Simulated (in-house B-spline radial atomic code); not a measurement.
Ionisation energies along the 31-electron series, configuration [Ar] 3d10 4s2 4p1, as differences of self-consistent energies. NIST's values go from ground level to ground level; the uncertainty of those that are theory runs from under 0.1 % in few-electron ions to several per cent in heavy many-electron ones. Computed with a radial B-spline atomic code at the basis-set limit: non-relativistic Hartree-Fock, average of the configuration, point nuclei.

This level leaves out relativity, spin-orbit splitting included, which matters for heavy ions.

```
  ion  configuration after  ionisation energy (eV)  IE/(q+1)² (eV)  -ε less Coulomb ΔSCF (eV)  tabulated value (eV)    tabulated kind  computed minus tabulated (eV)
Rn55+        [Ar] 3d10 4s2                  3229.8          1.0299                     0.3003                  3510  tabulated theory                           -280
Fr56+        [Ar] 3d10 4s2                  3336.6           1.027                    0.30112                  3635  tabulated theory                           -298
Ra57+        [Ar] 3d10 4s2                  3445.0          1.0241                    0.30191                  3762  tabulated theory                           -317
Ac58+        [Ar] 3d10 4s2                       ?               ?                          ?                     ?  tabulated theory                              ?
Th59+        [Ar] 3d10 4s2                  3666.9          1.0186                    0.30346                  4025  tabulated theory                           -358
Pa60+        [Ar] 3d10 4s2                       ?               ?                          ?                     ?  tabulated theory                              ?
 U61+        [Ar] 3d10 4s2                  3895.7          1.0135                    0.30494                  4299  tabulated theory                           -403
Np62+        [Ar] 3d10 4s2                       ?               ?                          ?                     ?  tabulated theory                              ?
Pu63+        [Ar] 3d10 4s2                  4131.3          1.0086                    0.30635                  4585  tabulated theory                           -454
Am64+        [Ar] 3d10 4s2                  4251.6          1.0063                    0.30703                  4733  tabulated theory                           -481
Cm65+        [Ar] 3d10 4s2                  4373.7          1.0041                     0.3077                  4880  tabulated theory                           -506
Bk66+        [Ar] 3d10 4s2                  4497.4          1.0019                    0.30836                  5040  tabulated theory                           -543
Cf67+        [Ar] 3d10 4s2                  4622.9         0.99976                      0.309                  5190  tabulated theory                           -567
Es68+        [Ar] 3d10 4s2                  4750.1          0.9977                    0.30962                  5350  tabulated theory                           -600
Fm69+        [Ar] 3d10 4s2                  4878.9          0.9957                    0.31024                  5510  tabulated theory                           -631
Md70+        [Ar] 3d10 4s2                  5009.5         0.99375                    0.31084                  5680  tabulated theory                           -671
No71+        [Ar] 3d10 4s2                  5141.7         0.99185                    0.31143                  5850  tabulated theory                           -708
Lr72+        [Ar] 3d10 4s2                  5275.7            0.99                    0.31201                  6030  tabulated theory                           -754
Rf73+        [Ar] 3d10 4s2                  5411.4          0.9882                    0.31258                  6200  tabulated theory                           -789
Db74+        [Ar] 3d10 4s2                  5548.8         0.98644                    0.31313                  6380  tabulated theory                           -831
Sg75+        [Ar] 3d10 4s2                  5687.8         0.98473                    0.31368                  6570  tabulated theory                           -882
Bh76+        [Ar] 3d10 4s2                  5828.6         0.98307                    0.31421                  6760  tabulated theory                           -931
Hs77+        [Ar] 3d10 4s2                  5971.1         0.98144                    0.31474                  6950  tabulated theory                           -979
```

(1) Fill in the row of Ac58+.

(2) Fill in the row of Pa60+.

(3) Fill in the row of Np62+.

Results:

(1) ionisation energy (eV): 3555.1; IE/(q+1)² (eV): 1.0213; -ε less Coulomb ΔSCF (eV): 0.3027; tabulated value (eV): 3893; computed minus tabulated (eV): -338.

(2) ionisation energy (eV): 3780.5; IE/(q+1)² (eV): 1.016; -ε less Coulomb ΔSCF (eV): 0.30421; tabulated value (eV): 4161; computed minus tabulated (eV): -381.

(3) ionisation energy (eV): 4012.7; IE/(q+1)² (eV): 1.011; -ε less Coulomb ΔSCF (eV): 0.30565; tabulated value (eV): 4441; computed minus tabulated (eV): -428.

Timing: 46 timed runs behind this needed 0.03 to 0.13 s of wall time each (median 0.06 s), on one thread (processor not recorded).
